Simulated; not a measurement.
The numbers below are computed, except where a source is named.
Task: The mean radii <r> (bohr) of the occupied orbitals of an atom or ion are listed with their occupations. Level of theory: Dirac Kohn-Sham, LB94 model potential, spin-unpolarised, spherical densities, finite nucleus; Fermi nuclear charge, rms radius of each element as measured or else 0.836 A^(1/3) + 0.57 fm (a radial shooting solver on a logarithmic mesh with Libxc functionals).

| orbital | occ. | <r> |
|---|---|---|
| 1s1/2 | 2 | 0.01279 |
| 2s1/2 | 2 | 0.05280 |
| 2p1/2 | 2 | 0.04242 |
| 2p3/2 | 4 | 0.05322 |
| 3s1/2 | 2 | 0.1376 |
| 3p1/2 | 2 | 0.1288 |
| 3p3/2 | 4 | 0.1480 |
| 3d3/2 | 4 | 0.1272 |
| 3d5/2 | 6 | 0.1328 |
| 4s1/2 | 2 | 0.2968 |
| 4p1/2 | 2 | 0.2937 |
| 4p3/2 | 4 | 0.3302 |
| 4d3/2 | 4 | 0.3237 |
| 4d5/2 | 6 | 0.3341 |
| 4f5/2 | 6 | 0.3152 |
| 4f7/2 | 8 | 0.3201 |
| 5s1/2 | 2 | 0.5716 |
| 5p1/2 | 2 | 0.5818 |
| 5p3/2 | 1 | 0.6363 |

Name the element and its charge. Open shells, if any, fill j = l - 1/2 first.

Result: Z = 96, curium, charge +31: Cm31+ in [Kr] 4d10 4f14 5s2 5p3. The 1s radius gives Z: for a bare nucleus <r> = (2 gamma + 1)/(2Z) with gamma = sqrt(1 - (Z/c)^2), 0.01264 bohr for Z = 96, and screening makes it slightly larger (0.01279 here). The occupations add up to 65, and the charge is Z minus that.

Cost: the calculation behind this took 0.18 s on one thread (processor not recorded).
